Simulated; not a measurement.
## Ligand exchange: GeH3I + BH(CH3)(SH) → GeH3(SH) + BH(CH3)I

Species: GeH3I `[GeH3][I]`, singlet; BH(CH3)(SH), singlet; GeH3(SH), singlet; BH(CH3)I, singlet. The partners trade I for SH: Ge–I and B–SH bonds give way to Ge–SH and B–I.

Shapes, held fixed at every level: PBE0-D4/def2-TZVP. Flexible molecules stand in one conformer, not always the lowest. Programs: an electronic-structure code. The zero-point and thermal change to 298 K, harmonic and unscaled (PBE0-D4/def2-TZVP), is -2.7 kJ/mol.

```json
{"level": "HF/def2-TZVPP", "kind": "Hartree–Fock", "ΔH(298 K) (kJ/mol)": "+59.2", "less CCSD(T)/def2-TZVPP": "+7.6", "core time (sum over the molecules)": "–"}
{"level": "r2SCAN-D4/def2-TZVPP", "kind": "meta-GGA", "ΔH(298 K) (kJ/mol)": "+57.8", "less CCSD(T)/def2-TZVPP": "+6.2", "core time (sum over the molecules)": "23 s"}
{"level": "B3LYP-D4/def2-TZVPP", "kind": "global hybrid", "ΔH(298 K) (kJ/mol)": "+58.5", "less CCSD(T)/def2-TZVPP": "+6.9", "core time (sum over the molecules)": "19 s"}
{"level": "PBE0-D4/def2-TZVPP", "kind": "global hybrid", "ΔH(298 K) (kJ/mol)": "+58.2", "less CCSD(T)/def2-TZVPP": "+6.6", "core time (sum over the molecules)": "14 s"}
{"level": "r2SCAN0-D4/def2-TZVPP", "kind": "global hybrid", "ΔH(298 K) (kJ/mol)": "+58.7", "less CCSD(T)/def2-TZVPP": "+7.1", "core time (sum over the molecules)": "25 s"}
{"level": "CCSD(T)/def2-SVP", "kind": "coupled cluster or CI", "ΔH(298 K) (kJ/mol)": "+65.2", "less CCSD(T)/def2-TZVPP": "+13.6", "core time (sum over the molecules)": "16 s"}
{"level": "CCSD/def2-SVP", "kind": "coupled cluster or CI", "ΔH(298 K) (kJ/mol)": "+65.5", "less CCSD(T)/def2-TZVPP": "+13.9", "core time (sum over the molecules)": "–"}
{"level": "CCSD(T)/def2-TZVPP", "kind": "coupled cluster or CI", "ΔH(298 K) (kJ/mol)": "+51.6", "less CCSD(T)/def2-TZVPP": "0.0", "core time (sum over the molecules)": "2.7 min"}
```

The highest level, CCSD(T)/def2-TZVPP, gives ΔH(298 K) = +51.6 kJ/mol; the levels span +51.6 to +65.5. The column of differences is taken from that level and isn't an error. No measured value is set beside it here. For atoms past krypton def2 sets carry core potentials with scalar relativity. Relativity is left out for Ge unless named. Correlated rows may include outer-core shells of Ge, I, which these sets cover unevenly. Core time is wall time times threads, on shared x86 and Arm servers, and rough.

Wall times with 5 to 8 atoms in the input: CCSD(T)/def2-SVP single point (4 runs), 1.1 to 1.9 s each; PBE0-D4/def2-TZVPP single point (4 runs), 0.85 to 2.2 s each; B3LYP-D4/def2-TZVPP single point (4 runs), 1.2 to 2.8 s each; r2SCAN-D4/def2-TZVPP single point (4 runs), 1.5 to 3.6 s each; r2SCAN0-D4/def2-TZVPP single point (4 runs), 1.5 to 3.8 s each; CCSD(T)/def2-TZVPP single point (4 runs), 8 to 30 s each; PBE0-D4/def2-TZVP vibrational analysis (4 runs), 13 to 62 s each. They ran on 2 to 4 threads of Intel Xeon Platinum 8488C (where recorded). Each time covers all that its run computed. Some hosts were shared with other jobs. The program was a development build.
